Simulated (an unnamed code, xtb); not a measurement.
One start, two levels: ZnCl2 (intended: bonds Zn1–Cl2, Zn1–Cl3), every atom displaced at random, sigma 0.20 A.

```xyz
3

Zn     0.2878    -0.2438     0.3611
Cl    -1.0319     0.6532    -2.0787
Cl     0.7443    -0.4095     1.7177
```
Charge 0, spin multiplicity 3.

With GFN2-xTB (xtb 6.7.1) the first stationary point (minimum) lies 270.1 kcal/mol below the start; the intended bonds are there; point group C2v.

Question: What does PBE0/def2-TZVP, unrestricted as run in the unnamed code give from the same start?

Answer: The same connectivity: the first stationary point (minimum) lies 276.7 kcal/mol below the start; the intended bonds are there; point group C2v.
Distances (Å): Zn1–Cl2 2.349, Zn1–Cl3 2.350; angles (°): Cl2–Zn1–Cl3 68.8. The multiplicity was held at 3; other spin states were not compared, and one may lie lower.
GFN2-xTB: This xTB method has no spin polarisation; the multiplicity only sets the occupations.
PBE0: <S²> = 2.01. Bonds are judged by distance (1.2 times the sum of covalent radii, 1.32 for bridging hydrogen, 1.5 where pieces are held stiffly; atoms across a flat four-ring of two O, N, S or halogen bridges, and doubly bridged s-block atoms, are not joined).
